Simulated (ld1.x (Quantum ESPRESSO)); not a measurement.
Pseudopotential generation for Pb (Z = 82): PAW, LDA (PZ), fully relativistic.

```
Element                 : lead
Generator               : ld1.x (Quantum ESPRESSO) 7.5
Type                    : PAW
Functional              : LDA (PZ)
Relativity              : fully relativistic
Frozen core             : [Xe] 4f14
Valence charge          : 14
Reference configuration : 5d10 6s2 6p1 (charge +1)
Partial waves           : 6s (bound): rcut 1.80, rcutus 1.90 bohr; 6s channel at 3.5 Ry: rcut 1.80, rcutus 1.90 bohr; 6p (bound): rcut 1.80, rcutus 2.00 bohr; 6p channel at 1.45 Ry: rcut 1.80, rcutus 2.00 bohr; 5d (bound): rcut 1.65, rcutus 2.20 bohr; 5d channel at 2.4 Ry: rcut 1.65, rcutus 2.20 bohr
Local potential         : all-electron potential smoothed inside 1.65 bohr (lloc = -1)
Core correction         : Bessel-smoothed model core inside 0.95 bohr
Augmentation charge     : PSQ, inside the norm-conserving radii
```

Open shells are filled in proportion to 2j + 1 (rel_dist='average').

All-electron outer shells of the reference configuration (LDA (PZ), scalar-relativistic, ld1.x):

```tsv
shell	level (eV)	outermost node (bohr)	outermost maximum (bohr)
5p	-93.73	0.49	0.88
5d	-29.03	0.52	1.07
6s	-19.59	1.01	1.95
6p	-10.15	1.18	2.50
```

Question: Does the generator finish with these settings?

Answer: No. ld1.x (Quantum ESPRESSO) 7.5 stopped with "run_pseudo: Errors in PS-KS equation": the pseudo-atom solver did not find the valence states with the expected number of nodes, which is the usual sign of a ghost state. Before that it printed "Warning: n=2, l=1 expected 0 nodes, found 1".

Cost: the calculation behind this lasted 1.2 s of wall time on one thread (processor not recorded).
